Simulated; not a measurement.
**Ligand exchange: C2H2BrF + GaH2Br → C2H3F + GaHBr2**

Species: C2H2BrF `C=C(F)Br`, singlet; GaH2Br `[GaH2][Br]`, singlet; C2H3F `C=CF`, singlet; GaHBr2 `[Br][GaH][Br]`, singlet. The partners trade Br for H: C–Br and Ga–H bonds give way to C–H and Ga–Br.

Shapes, held fixed at every level: PBE0-D4/def2-TZVP. Programs: an electronic-structure code. Electronic energies: no zero-point or thermal term.

Problem. Estimate ΔE of this reaction.

Solution. The highest level, CCSD(T)/def2-TZVPP, gives ΔE = -191.3 kJ/mol; the levels span -202.0 to -178.0. The column of differences is taken from that level and isn't an error. No measured value is set beside it here. Relativity is left out for Br, Ga unless named. Correlated rows may include outer-core shells of Br, Ga, which these sets cover unevenly. Core time is wall time times threads, on shared x86 and Arm servers, and rough.

```
                level                   kind  ΔE (kJ/mol)  less CCSD(T)/def2-TZVPP core time (sum over the molecules)
    PBE-D4/def2-TZVPP                    GGA       -178.0                    +13.3                               17 s
  B3LYP-D4/def2-TZVPP          global hybrid       -189.4                     +1.9                               29 s
   PBE0-D4/def2-TZVPP          global hybrid       -188.3                     +3.0                               21 s
r2SCAN0-D4/def2-TZVPP          global hybrid       -194.6                     -3.3                               38 s
     CCSD(T)/def2-SVP  coupled cluster or CI       -198.5                     -7.2                               30 s
        CCSD/def2-SVP  coupled cluster or CI       -202.0                    -10.7                                  –
      CCSD/def2-TZVPP  coupled cluster or CI       -195.0                     -3.7                                  –
   CCSD(T)/def2-TZVPP  coupled cluster or CI       -191.3                      0.0                            1.8 min
```

Run times: 27 timed runs behind this (inputs of 4 to 6 atoms) took 0.65 to 67 s of wall time each (median 4.5 s), on 2 threads (processor not recorded), plus one NVIDIA H100 GPU for one of the runs. Among them: PBE-D4/def2-TZVPP single point (4 runs), 1.1 to 3.5 s each on 2 threads; PBE0-D4/def2-TZVP vibrational analysis (3 runs), 30 to 67 s each on 2 threads. The times give a sense of scale, and aren't a controlled comparison. Some GPUs were shared, so the times are rough. The program was a development build.
